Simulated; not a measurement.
Correlation energies from several functionals, in hartree. Species: Ga28+ [He] 2s1; Lu+ [Xe] 4f14 6s2; Rg [Rn] 5f14 6d10 7s1; Ga3+ [Ar] 3d10; Rb4+ [Ar] 3d10 4s2 4p3. Method: non-relativistic Kohn-Sham, PBE, spin-polarised, spherical densities, point nucleus; computed with a radial shooting solver on a logarithmic mesh with Libxc functionals. Every spin shell is full or empty, so the densities are truly spherical. Functionals are evaluated on that one density, not self-consistently.

functional      Ga28+      Lu+       Rg     Ga3+     Rb4+
PW92         -0.32770  -7.1834  -12.087  -2.6247  -3.1305
PZ           -0.32795  -7.1876  -12.103  -2.6205  -3.1246
Wigner       -0.11907  -3.7780  -6.0209  -1.5079  -1.7029
Chachiyo     -0.32467  -7.1018  -11.967  -2.5864  -3.0851
PBEsol      -0.077813  -4.6786  -8.1628  -1.5834  -1.8860
LYP         -0.092773  -3.7666  -6.1981  -1.3899  -1.6388
P86          -0.19955  -4.6967  -8.2115  -1.5686  -1.8776
PW91        -0.086806  -4.4783  -7.8488  -1.5068  -1.7962
AM05         -0.28700  -6.7482  -11.469  -2.4223  -2.8971
TPSS        -0.057301  -4.1664  -7.3429  -1.3891  -1.6499
revTPSS     -0.059204  -4.2055  -7.3933  -1.4081  -1.6721

Cost: 5 timed runs behind this took 0.12 to 0.54 s of wall time each (median 0.26 s), on one thread (processor not recorded).
